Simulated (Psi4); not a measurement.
Someone meant to run MP2/STO-3G (Psi4) on H$_{4}$Al$_{2}$F$_{2}$, singlet, at a GFN2-xTB geometry (such geometries of metal compounds can be far from the true shape).

Psi4 was given this input:
```
memory 2 GB

molecule {
0 1
Al    1.40167045   -0.00164256   -0.00836067
Al   -1.40167045    0.00164256    0.00836067
F     0.00129177    1.17161167   -0.01361247
H     2.06132009    0.01364526    1.37004547
H     2.04479231   -0.01845706   -1.39453758
F    -0.00129177   -1.17161167    0.01361247
H    -2.04479231    0.01845706    1.39453758
H    -2.06132009   -0.01364526   -1.37004547
}

set {
  basis sto-3g
  max_iter df
}

energy('mp2')
print_variables()
```

Output, abridged:

```
Error: option MAX_ITER is not contained in the list of available options.

Error: option MAX_ITER is not contained in the list of available options.

Did you mean? MAXITER

Did you mean? MAXITER

Traceback (most recent call last):
  File "psi4", line 375, in <module>
  File "<string>", line 28, in <module>

RuntimeError:
Fatal Error: MAX_ITER is not a valid option.
The most recent 5 function calls were:

psi::PsiException::PsiException(std::__cxx11::basic_string<char, std::char_traits<char>, std::allocator<char> >, char const*, int)

Printing out the relevant lines from the Psithon --> Python processed input file:
    H    -2.04479231    0.01845706    1.39453758
    H    -2.06132009   -0.01364526   -1.37004547
    """)
    core.IO.set_default_namespace("")
    core.set_global_option("BASIS", "sto-3g")
--> core.set_global_option("MAX_ITER", "df")
    energy('mp2')
    print_variables()

!----------------------------------------------------------------------------------!
!                                                                                  !
! Fatal Error: MAX_ITER is not a valid option.                                     !
! The most recent 5 function calls were:                                           !
! psi::PsiException::PsiException(std::__cxx11::basic_string<char,                 !
!     std::char_traits<char>, std::allocator<char> >, char const*, int)            !
!                                                                                  !
!----------------------------------------------------------------------------------!
```

**Question.** Find the mistake and give the fix.

**Answer.** An option was typed that Psi4 doesn't have. The program stops before any SCF cycle: `Fatal Error: MAX_ITER is not a valid option.`. Mend: drop it, or use the name from the manual with a value that fits.
```diff
   basis sto-3g
-  max_iter df
 }
```
The mended run converges to -676.74772 Eh.
